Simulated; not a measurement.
A set of 12 reactions (group exchange), with CCSD(T)/CBS values in kJ/mol:

```json
{"reaction": "`[SiH3][SnH3]` + `C=CCCCCCCCC` → `C=C[SiH2][SnH3]` + `CCCCCCCC`", "ΔE": "-42.1"}
{"reaction": "`C[SiH](F)[SiH2]Cl` + CH₄ → `C[SiH](C)[SiH2]Cl` + H–F", "ΔE": "131.7"}
{"reaction": "`CC[SiH2]O[SiH3]` + `SCCS` → `CC[SiH2]CS` + `[SiH3]OCS`", "ΔE": "172.9"}
{"reaction": "`CB(F)F` + `[Br][SnH3]` → `C[B](F)[SnH3]` + `FBr`", "ΔE": "525.9"}
{"reaction": "`[F][Ge]([F])([Cl])[Cl]` + `F/C(I)=C\\I` → `[F][Ge]([Cl])([Cl])[I]` + `F/C=C(/F)I`", "ΔE": "36.7"}
{"reaction": "`OCO[SiH2]F` + `ClCBr` → `F[SiH2]C(Cl)Br` + `OCO`", "ΔE": "105.3"}
{"reaction": "`C[CH2][Al]([CH3])[F]` + SiH₄ → `C[CH2][Al]([F])[SiH3]` + CH₄", "ΔE": "-7.9"}
{"reaction": "`CCC(C)CS` + `CB(O)S` → `CCB(O)S` + `CCCCS`", "ΔE": "12.8"}
{"reaction": "`FCC(F)(F)F` + CH₃OH → `OCC(F)(F)F` + `CF`", "ΔE": "-14.3"}
{"reaction": "`C=CC(N)[SeH]` + `N[SiH2][SiH3]` → `N[SiH]([SiH3])[SeH]` + `C=CCN`", "ΔE": "-100.0"}
{"reaction": "`C=C[SiH]1CN1` + `C=C(C)CS` → `SC[SiH]1CN1` + `C=CC(=C)C`", "ΔE": "-21.5"}
{"reaction": "`BC(C)F` + `C[AsH][SiH3]` → `B[SiH2][AsH]C` + `CCF`", "ΔE": "8.9"}
```

Computed with an electronic-structure code on PBE0-D4/def2-TZVP structures; ΔE is electronic, products minus reactants. CBS: MP2 limit from def2 TZ/QZ plus the TZ coupled-cluster correction, frozen cores. This one scheme is used for every species. Double bonds are as drawn, so ΔE can hold a change between cis and trans. Functionals use def2-TZVPP. B3LYP here is the variant with VWN-RPA as its local correlation; programs differ in this. def2 core potentials past Kr. For As, Br, Ge, I, Se, Sn outer-core shells are correlated without core-valence functions, which leaves a few kJ/mol of doubt a bond. Scalar relativity is left out up to krypton. One conformer a species, not always the lowest.

(1) Give the mean, mean absolute and largest difference (level minus CCSD(T)/CBS, kJ/mol) for: PBE-D4, r2SCAN-D4, PBE0-D4, ωB97X-V, ωB97M-V, B2PLYP, PBE0, B3LYP, SCS-MP2/def2-TZVPP, CCSD/def2-TZVPP, HF/def2-QZVPP, SCS-MP2/def2-QZVPP, HF/CBS(def2), MP2/CBS(def2). (An estimate is asked.)

The largest T1 diagnostic in the set is 0.014, for `C[B](F)[SnH3]` (customary mark 0.02).

CCSD(T)/CBS is a level of theory with its own doubt, and the functionals carry their triple-zeta basis error, so these figures describe this set and don't rank the functionals.

## Answers

(1) Computed: 
```json
{"level": "PBE-D4", "mean": "-9.1", "mean absolute": "10.1", "largest": "-37.5"}
{"level": "r2SCAN-D4", "mean": "-1.7", "mean absolute": "3.2", "largest": "-9.5"}
{"level": "PBE0-D4", "mean": "-5.6", "mean absolute": "6.0", "largest": "-17.4"}
{"level": "ωB97X-V", "mean": "-0.7", "mean absolute": "4.3", "largest": "-10.6"}
{"level": "ωB97M-V", "mean": "-0.1", "mean absolute": "4.1", "largest": "-11.0"}
{"level": "B2PLYP", "mean": "0.9", "mean absolute": "3.8", "largest": "12.3"}
{"level": "PBE0", "mean": "-5.5", "mean absolute": "5.7", "largest": "-16.6"}
{"level": "B3LYP", "mean": "-1.8", "mean absolute": "7.0", "largest": "17.2"}
{"level": "SCS-MP2/def2-TZVPP", "mean": "4.0", "mean absolute": "4.1", "largest": "10.6"}
{"level": "CCSD/def2-TZVPP", "mean": "1.8", "mean absolute": "2.2", "largest": "6.2"}
{"level": "HF/def2-QZVPP", "mean": "8.0", "mean absolute": "14.8", "largest": "46.1"}
{"level": "SCS-MP2/def2-QZVPP", "mean": "3.8", "mean absolute": "4.2", "largest": "9.8"}
{"level": "HF/CBS(def2)", "mean": "8.0", "mean absolute": "14.8", "largest": "45.6"}
{"level": "MP2/CBS(def2)", "mean": "3.3", "mean absolute": "4.2", "largest": "18.3"}
```

Wall times of runs on species here (2 to 30 atoms): PBE-D4/def2-TZVPP single point (47 runs), 0.2 to 11 s each on 2 to 6 threads, plus one NVIDIA H100 GPU for 6 of the runs; r2SCAN-D4/def2-TZVPP single point (47 runs), 0.5 to 14 s each on 2 to 6 threads, plus one NVIDIA H100 GPU for 6 of the runs; wB97X-V/def2-TZVPP single point (47 runs), 0.4 to 15 s each on 2 to 6 threads, plus one NVIDIA H100 GPU for 6 of the runs; CCSD(T)/def2-QZVPP single point (9 runs), 0.75 to 87 s each on 2 threads, plus one NVIDIA H100 GPU for 4 of the runs; PBE0-D4/def2-TZVP relaxation (47 runs), 0.76 to 87 s each on 2 to 6 threads, plus one NVIDIA H100 GPU for 8 of the runs; PBE0-D4/def2-TZVP vibrational analysis (28 runs), 1.2 s to 4.7 min each on 2 to 4 threads, plus one NVIDIA H100 GPU for one of the runs. They ran on various AMD EPYC, Arm Neoverse and Intel Xeon processors (where recorded). Some hosts and some GPUs were shared, and the program was a development build.
